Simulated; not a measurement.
Values are calculated unless marked as measured or tabulated.
Cm94+, configuration [He] (the NIST ground configuration). Code: a radial shooting solver on a logarithmic mesh with Libxc functionals. Model: scalar-relativistic Kohn-Sham, PBE, spin-polarised, spherical densities, finite nucleus; Fermi nuclear charge, rms radius 5.8153 fm.

Unscreened Slater integrals over Kohn-Sham orbitals (cm^-1). They are taken over the spin-up orbitals. Empty in this configuration: 2s.

integral,value
"F0(1s,1s)",1.6592e+07
"F0(1s,2s)",5537200
"G0(1s,2s)",624970
"F0(2s,2s)",3858600

The calculation behind this took 0.05 s of wall time on one thread (processor not recorded).
